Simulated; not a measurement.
```yaml
crystal:
  periodic: [false, false, false]
  atoms:
    - {symbol: C, position_ang: [-1.513725, 2.042312, 1.033563]}
    - {symbol: C, position_ang: [-0.908551, 1.371412, 0.066262]}
    - {symbol: O, position_ang: [0.415179, 1.084767, 0.089024]}
    - {symbol: Si, position_ang: [1.139778, -0.091944, -0.832768]}
    - {symbol: Si, position_ang: [0.733711, -2.233540, 0.033038]}
    - {symbol: H, position_ang: [-2.568135, 2.264988, 0.950166]}
    - {symbol: H, position_ang: [-0.973035, 2.382317, 1.907845]}
    - {symbol: H, position_ang: [-1.448298, 1.030590, -0.817441]}
    - {symbol: H, position_ang: [2.586447, 0.233506, -0.824064]}
    - {symbol: H, position_ang: [0.617793, -0.007539, -2.227914]}
    - {symbol: H, position_ang: [1.411834, -3.244937, -0.823845]}
    - {symbol: H, position_ang: [-0.726930, -2.516821, 0.039991]}
    - {symbol: H, position_ang: [1.254334, -2.349710, 1.420941]}
basis:
  gaussian: {orbitals: "6-31G*", point_charges: [{charge: -1.00, position_ang: [6.670, -0.110, -0.836]}]}
total_charge: 1
magnetization: {spin_polarized: true, initial_magnetization: 1}
hamiltonian: {xc: {name: HF}}
correlation: {method: mp2, frozen_orbitals: {C: 9}}
scf: {lower_state_search: off}
```

```sh
$ dft run in.yaml --threads 4 --pin off --events-out ev --progress --plain --max-ram 10444MiB
```

Q: How does the program answer? (Estimate.)

A: Computed: The input was rejected before any iteration.
```
Functional definition: HF
Error: "frozen_orbitals" has no count for O
```
